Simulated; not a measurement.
`C[Si](F)(F)F` + H₂Se → `F[Si](F)(F)[SeH]` + CH₄ at 500 K and 1 bar (ligand exchange at the Si–C bond).

Program: an electronic-structure code. Geometries: PBE0-D4/def2-TZVP. ΔE: electronic, gas phase. CBS: MP2 limit from def2 TZ/QZ plus the TZ coupled-cluster correction, frozen cores. This one scheme is used for every species. For Se outer-core shells are correlated without core-valence functions, which leaves a few kJ/mol of doubt a bond. Scalar relativity is left out up to krypton. Each species was taken in one conformer, which may not be the lowest.

| species | CCSD(T)/CBS energy (Eh) | H − E (kJ/mol) | S (J/(mol·K)) |
| --- | --- | --- | --- |
| `C[Si](F)(F)F` | -628.55041 | 161.6 | 369.7 |
| H₂Se | -2401.89790 | 53.1 | 237.8 |
| `F[Si](F)(F)[SeH]` | -2990.00244 | 86.8 | 397.9 |
| CH₄ | -40.46206 | 135.6 | 206.8 |

H − E and S are ideal-gas, rigid-rotor, harmonic terms from PBE0-D4/def2-TZVP, for one conformer and one mirror image of each species. 1 Eh = 2625.50 kJ/mol, R = 8.31446 J/(mol·K).

Task: By hand: ΔE, ΔH, ΔS and ΔG.

Result: ΔE = (-2990.00244) + (-40.46206) − (-628.55041) − (-2401.89790) = -0.01619 Eh = -42.5 kJ/mol. Δ(H − E) = 86.8 + 135.6 − 161.6 − 53.1 = 7.7, so ΔH = -34.8 kJ/mol. ΔS = 397.9 + 206.8 − 369.7 − 237.8 = -2.8 J/(mol·K). ΔG = -34.8 − 500 × (-2.8)/1000 = -33.4 kJ/mol.

Task: By hand: the equilibrium constant, and the temperature at which ΔG would vanish if ΔH and ΔS stayed fixed.

Result: log₁₀ K = −ΔG/(RT ln 10) = 3.5. ΔG = 0 at ΔH/ΔS = 12429 K, far beyond where these terms or the molecules hold.

The number of gas molecules stays the same, so ΔS is small and ΔH decides. A doubt of 5 kJ/mol in ΔE shifts log₁₀ K by 0.5 here. Other conformers and mirror images would add mixing entropy, several J/(mol·K) or more a flexible species. These are equilibria of isolated gas molecules and say nothing of rates. Largest T1 diagnostic: 0.011 (customary marks: 0.02 for closed shells, 0.045 for open ones).

Wall-clock times of runs on species here (3 to 8 atoms): PBE0-D4/def2-TZVP relaxation (4 runs), 0.85 to 17 s each; PBE0-D4/def2-TZVP vibrational analysis (4 runs), 1.7 to 71 s each. They ran on 2 to 4 threads of AMD EPYC 7R13 or Arm Neoverse V2 (where recorded). Some hosts were shared, and the program was a development build.
